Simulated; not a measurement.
Reaction (ligand exchange at a Zn–S bond): `C[S][ZnH]` + `NCF` → `FC[NH][ZnH]` + CH₃SH

Calculated with an electronic-structure code (gas phase, PBE0-D4/def2-TZVP geometries, no zero-point term in ΔE). CCSD(T)/CBS is the MP2 limit (def2-TZVPP, def2-QZVPP) plus CCSD(T) − MP2 in def2-TZVPP, frozen cores. This one scheme is used for every species. Functionals use def2-TZVPP. Scalar relativity is left out up to krypton. One conformer a species, not always the lowest.

`C[S][ZnH]`:

```xyz
7

C     0.450   -0.292   -1.006
S     0.972   -0.447    0.736
Zn   -0.685    0.462    1.802
H     0.355    0.750   -1.307
H    -0.483   -0.820   -1.198
H     1.235   -0.753   -1.606
H    -1.843    1.100    2.579
```

`NCF`:

Z-matrix (Å, degrees):
```
C
F 1 1.406
N 1 1.402 2 113.7
H 1 1.092 2 106.1 3 121.3
H 1 1.092 2 106.1 3 -121.3
H 3 1.010 1 112.8 2 62.5
H 3 1.010 1 112.8 2 -62.5
```

`FC[NH][ZnH]`:

```xyz
8

F    -1.013   -1.056    1.144
C    -0.682    0.263    0.743
N     0.556    0.347    0.099
Zn    0.874   -0.402   -1.547
H    -1.498    0.569    0.083
H    -0.710    0.855    1.663
H     1.320    0.364    0.758
H     1.152   -0.940   -2.942
```

CH₃SH:

Z-matrix (Å, degrees):
```
C
S 1 1.806
H 1 1.089 2 111.5
H 1 1.089 2 111.5 3 -123.8
H 1 1.090 2 106.2 3 118.1
H 2 1.342 1 97.1 3 61.9
```

CCSD(T)/CBS gives +15.6 kcal/mol.

(1) Another level gave +16.2 kcal/mol. Which?
A. SCS-MP2/def2-TZVPP
B. HF/def2-TZVPP
C. ωB97X-V/def2-TZVPP
D. r2SCAN/def2-TZVPP

Largest T1 diagnostic among the species: 0.015.

## Answers

(1) D. r2SCAN 16.2, ωB97X-V 15.2, HF/def2-TZVPP 17.9, SCS-MP2/def2-TZVPP 13.9 kcal/mol.

From PBE to PBE0 (25 % exact exchange), in def2-TZVPP and without D4, ΔE moves by +0.9 kcal/mol. In def2-TZVPP, CCSD(T) changes the Hartree–Fock value by −3.8 kcal/mol (the triples alone add −0.2 kcal/mol) and MP2 changes it by −3.7 kcal/mol.

CCSD(T)/CBS has its own doubt, a few kJ/mol, so smaller differences from it don't rank the levels.

Wall times of runs on species here (6 to 8 atoms): PBE0-D4/def2-TZVPP single point (4 runs), 0.35 to 1.5 s each on 2 to 4 threads; wB97X-V/def2-TZVPP single point (4 runs), 0.9 to 4 s each on 2 to 4 threads; MP2/def2-QZVPP single point, 6 s on 2 threads; PBE0-D4/def2-TZVP relaxation (4 runs), 2.7 to 15 s each on 2 to 4 threads; CCSD(T)/def2-QZVPP single point, 14 s on 4 threads; PBE0-D4/def2-TZVP vibrational analysis (3 runs), 7.5 to 43 s each on 2 to 4 threads. They ran on various Arm Neoverse and Intel Xeon processors. The hosts were shared with other jobs. The program was a development build.
